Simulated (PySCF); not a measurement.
## Er(CH3)3: from a saddle point downhill

PySCF 2.14.0, RKS PBE0, Er lcecp-1-SVP with ECP57, C def2-SVP, H def2-SVP; non-relativistic Hamiltonian with scalar-relativistic core potentials where named; density fitting; no spin-orbit coupling. Relaxed within the symmetry of its start, the geometry (C3h) is

```xyz
13

Er    0.0000    0.0000    0.0000
C     2.3659   -0.0072    0.0000
H     2.8007    0.5126   -0.8777
H     2.8007    0.5126    0.8777
H     2.8093   -1.0221    0.0000
C    -1.1767    2.0525    0.0000
H    -1.8443    2.1692   -0.8777
H    -1.8443    2.1692    0.8777
H    -0.5195    2.9440    0.0000
C    -1.1892   -2.0453    0.0000
H    -0.9564   -2.6818   -0.8777
H    -0.9564   -2.6818    0.8777
H    -2.2898   -1.9219    0.0000
```

and its lowest harmonic modes are -79, -69, -69, -54, 95, 95 cm⁻¹ (negative: unstable). It was moved along the lowest mode and relaxed again, within the group C3 that the move left.

Where does it end, and how much lower?

In C3, 0.085 eV lower, after 17 steps:
```xyz
13

Er    0.0000    0.0000    0.7824
C     2.2110   -0.0011    0.0056
H     2.3252    0.7101   -0.8360
H     2.9760    0.2909    0.7525
H     2.5164   -0.9929   -0.3807
C    -1.1045    1.9153    0.0056
H    -1.7776    1.6586   -0.8360
H    -1.7399    2.4318    0.7525
H    -0.3983    2.6757   -0.3807
C    -1.1064   -1.9142    0.0056
H    -0.5476   -2.3687   -0.8360
H    -1.2360   -2.7227    0.7525
H    -2.1180   -1.6828   -0.3807
```

How do the contacts change?


| contact | saddle (Å) | end (Å) |
| --- | --- | --- |
| Er1–C2 (CH3) | 2.366 | 2.343 |
| Er1–C6 (CH3) | 2.366 | 2.343 |
| Er1–C10 (CH3) | 2.366 | 2.343 |


Is the end a minimum?

Yes; lowest modes 32, 34, 34, 77, 109, 109 cm⁻¹.

An lcecp potential fixes the number of 4f electrons, so in runs with it no electron can move into or out of that shell.

State: singlet in the valence, with the 4f electrons in the core potential.

Time and hardware: 4 timed runs behind this (inputs of 13 atoms) needed 31 s to 2.5 min of wall time each, on 2 threads of Arm Neoverse V1. The hosts were shared with other jobs, which can slow a run.
